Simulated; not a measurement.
The same path of ClH5HfO4 (11 atoms, charge 0, multiplicity 1) was run twice with different band settings. Lost on the way: Hf1–Cl2, O9–H11. Made: Cl2–H11.

All numbers below come from an electronic-structure code, RKS B3LYP-D4/def2-SVP.

Relaxed end points:

```xyz
11
Properties=species:S:1:pos:R:3
Hf -0.096 0.015 0.312
Cl -0.384 -0.149 2.734
O 1.752 -0.172 -0.417
H 2.093 -0.870 -0.985
O -1.231 1.298 -0.576
H -1.644 1.969 -1.119
O -0.796 -1.703 -0.216
H -1.277 -2.509 -0.403
O 1.232 1.840 1.095
H 2.094 1.559 0.741
H 1.297 1.820 2.062
```

```xyz
11
Properties=species:S:1:pos:R:3
Hf 0.409 0.099 -0.239
Cl -1.086 1.091 3.023
O 1.724 -0.206 -1.624
H 2.162 -0.462 -2.436
O -0.927 1.341 -0.878
H -1.699 1.900 -0.971
O -0.372 -1.591 0.283
H -0.918 -2.258 0.701
O 1.371 0.899 1.323
H 2.253 1.183 1.582
H 0.122 1.102 2.466
```

Common settings: spring 5.0 eV/Å²; optimiser quadratic models (default); start path through a guess of the saddle point; force threshold 0.05 eV/Å; iteration limit 60; end points relaxed.

| run | movable images | climbing image |
| --- | --- | --- |
| 1 | 7 | yes |
| 2 | 4 | no |

Task: What does each run give, and how far can it be trusted?

Result: Run 1: converged after 26 iterations, highest image 0.890 eV above the first end. A vibrational analysis at the climbing image gives one clearly imaginary mode, 221i cm⁻¹: a first-order saddle point.
Run 2: converged after 23 iterations, highest image 0.892 eV above the first end. No image climbed, so the highest image needn't sit at the top of the path.
The orbitals stay closed-shell, which can raise the energy where a bond breaks towards radicals; this wasn't checked here.

Wall times: B3LYP-D4/def2-SVP relaxation (2 runs, 11 atoms), 27 to 37 s each; B3LYP-D4/def2-SVP vibrational analysis, 99 s; B3LYP-D4/def2-SVP path search (2 runs, 11 atoms), 3.6 to 6.8 min each. They ran on 4 threads of Arm Neoverse V2. Launch command: `dft run input.yaml --threads 4 --pin off --max-ram 5120MiB --backend cpu --events-out ev --progress --plain --runs-dir out`. The times give a sense of scale, and aren't a controlled comparison. The hosts were shared, so the times are rough. The program was a development build.
